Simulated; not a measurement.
Program: an electronic-structure code.

input.yaml

```yaml
crystal:
  lattice:
    - [0.0, 5.43, 5.43]
    - [5.43, 0.0, 5.43]
    - [5.43, 5.43, 0.0]
  atoms:
    - { symbol: Si, position: [0.00236655, 0.00272775, -0.00834204] }
    - { symbol: Si, position: [0.1272613, 0.12762539, 0.1143887] }
    - { symbol: Si, position: [0.00511254, 0.00547404, 0.48817906] }
    - { symbol: Si, position: [0.12652821, 0.12691961, 0.61910082] }
    - { symbol: Si, position: [0.00568597, 0.50149372, -0.00917579] }
    - { symbol: Si, position: [0.12726372, 0.63020368, 0.11440508] }
    - { symbol: Si, position: [0.00510821, 0.50071129, 0.48819927] }
    - { symbol: Si, position: [0.1357539, 0.62599835, 0.61173931] }
    - { symbol: Si, position: [0.50113088, 0.00607746, -0.00919992] }
    - { symbol: Si, position: [0.62983934, 0.12762083, 0.11441907] }
    - { symbol: Si, position: [0.50032457, 0.00547412, 0.48821559] }
    - { symbol: Si, position: [0.62564031, 0.13612155, 0.61171654] }
    - { symbol: Si, position: [0.50113558, 0.50149363, -0.00923182] }
    - { symbol: Si, position: [0.62659272, 0.62698545, 0.11891399] }
    - { symbol: Si, position: [0.50389465, 0.50426363, 0.48705248] }
    - { symbol: Si, position: [0.62564818, 0.62601909, 0.6116882] }
    - { symbol: Li, position: [0.75427477, 0.75464172, 0.73593098] }
total_charge: 1
basis:
  ecutwfc: 420.0
kpoints:
  mp_grid: { grid: [2, 2, 2] }
hamiltonian:
  xc: pbe
  pseudopotentials: { kind: paw, paw: { folder: soft_1 } }
scf:
  occupations: { method: gaussian, width: 0.02 }
  lower_state_search: "off"
  max_iter: 80
neb:
  images: 7
  f_tol: 0.05
  initial_path: linear
  max_iterations: 8
  final_atoms:
    - { symbol: Si, position_ang: [-0.00099913, -0.00085659, -0.01074029] }
    - { symbol: Si, position_ang: [0.12374957, 0.12389828, 0.11878982] }
    - { symbol: Si, position_ang: [-0.00093429, -0.00077903, 0.49830095] }
    - { symbol: Si, position_ang: [0.1217166, 0.12185329, 0.62103491] }
    - { symbol: Si, position_ang: [-0.00571242, 0.49778601, -0.00311404] }
    - { symbol: Si, position_ang: [0.12365755, 0.61999652, 0.11913193] }
    - { symbol: Si, position_ang: [-0.00100754, 0.4900829, 0.49829281] }
    - { symbol: Si, position_ang: [0.12372736, 0.61969435, 0.62299894] }
    - { symbol: Si, position_ang: [0.49763788, -0.00556745, -0.00310994] }
    - { symbol: Si, position_ang: [0.619859, 0.1237902, 0.11914049] }
    - { symbol: Si, position_ang: [0.48994439, -0.00086428, 0.49829363] }
    - { symbol: Si, position_ang: [0.61954143, 0.12387907, 0.62300201] }
    - { symbol: Si, position_ang: [0.49753998, 0.49767646, -0.00312415] }
    - { symbol: Si, position_ang: [0.6217617, 0.62190693, 0.12105183] }
    - { symbol: Si, position_ang: [0.49760976, 0.49776192, 0.49357643] }
    - { symbol: Si, position_ang: [0.6198046, 0.6199506, 0.62300682] }
    - { symbol: Li, position_ang: [0.87187466, 0.87204648, 0.37101555] }
  order_check: true
```

Command:

```bash
$ dft run input.yaml --threads 1 --pin off --max-ram 3072MiB --backend cpu --events-out ev --progress --plain --runs-dir out
```

Task: What happens when this is run?

Result: The program refused the input.

```
Error: 17 input errors — fix all and re-run
  1. invalid value for `neb.final_atoms`: atom 0 takes position alone, and under basis.gaussian position_ang alone
  2. invalid value for `neb.final_atoms`: atom 1 takes position alone, and under basis.gaussian position_ang alone
  3. invalid value for `neb.final_atoms`: atom 2 takes position alone, and under basis.gaussian position_ang alone
  4. invalid value for `neb.final_atoms`: atom 3 takes position alone, and under basis.gaussian position_ang alone
  5. invalid value for `neb.final_atoms`: atom 4 takes position alone, and under basis.gaussian position_ang alone
  6. invalid value for `neb.final_atoms`: atom 5 takes position alone, and under basis.gaussian position_ang alone
  7. invalid value for `neb.final_atoms`: atom 6 takes position alone, and under basis.gaussian position_ang alone
[...]
 15. invalid value for `neb.final_atoms`: atom 14 takes position alone, and under basis.gaussian position_ang alone
 16. invalid value for `neb.final_atoms`: atom 15 takes position alone, and under basis.gaussian position_ang alone
 17. invalid value for `neb.final_atoms`: atom 16 takes position alone, and under basis.gaussian position_ang alone
```

Timing: the PBE path search behind this (17 atoms in its input) lasted 0.04 s of wall time on one thread of AMD EPYC 7R43 (Zen 3). The host was shared with other jobs. The program was a development build.
